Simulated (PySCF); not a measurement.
Isomers of C9H10N2, one GFN2-xTB conformer each. Single-point energies are computed at PBE0/pcSseg-1 (PySCF, gas phase, no added dispersion term), electronic only.

**Question.** Rank them by PBE0/pcSseg-1 energy, lowest first (kcal/mol).
A. `[CH:1]1=[N:2][N:3]([c:4]2[cH:5][cH:6][cH:7][cH:8][cH:9]2)[CH2:10][CH2:11]1` with N2–N3–C4–C5 180° (1-phenyl-4,5-dihydro-1H-pyrazole)
B. `[CH3:1][CH2:2][n:3]1[n:4][cH:5][c:6]2[cH:7][cH:8][cH:9][cH:10][c:11]12` with C1–C2–N3–N4 -94°
C. `[CH:1]#[C:2][CH2:3][n:4]1[cH:5][cH:6][c:7]([CH:8]2[CH2:9][CH2:10]2)[n:11]1` with C2–C3–N4–C5 55°, C6–C7–C8–C9 -35°
D. `[CH:1]#[C:2][CH2:3][n:4]1[n:5][c:6]([CH:7]=[CH2:8])[cH:9][c:10]1[CH3:11]` with C2–C3–N4–N5 -109°, N5–C6–C7–C8 178°

**Answer.** B (0.0), A (20.6), D (68.5), C (76.7).

As drawn, the highest has a three-membered ring and a C≡C bond, which the lowest lacks. GFN2-xTB itself gives, in the same order: 0.0, 17.6, 62.7, 62.8. Both levels put the same isomer lowest; measured from each level's own lowest isomer, the values differ by up to 13.9 kcal/mol (C#CCn1ccc(C2CC2)n1: 62.8 against 76.7).

**Question.** Which frontier levels, dipoles and rotational constants go with these structures?

**Answer.** 
| SMILES | HOMO (eV, PBE0/pcSseg-1) | LUMO (eV) | dipole (D) | A, B, C (MHz) |
| --- | --- | --- | --- | --- |
| CCn1ncc2ccccc21 | -6.32 | -0.81 | 1.73 | 2161, 958.4, 705.0 |
| C1=NN(c2ccccc2)CC1 | -5.44 | -0.28 | 3.07 | 3365, 708.9, 589.9 |
| C#CCn1nc(C=C)cc1C | -6.38 | -0.32 | 2.86 | 2417, 665.5, 581.5 |
| C#CCn1ccc(C2CC2)n1 | -6.60 | 0.36 | 1.65 | 3820, 530.6, 517.1 |

Timing: 4 timed runs behind this (PBE0/pcSseg-1 NMR shielding; inputs of 21 atoms) needed 53 s to 2.5 min of wall time each, on one thread of Arm Neoverse V1 (where recorded). Some hosts were shared with other jobs, which can slow a run.
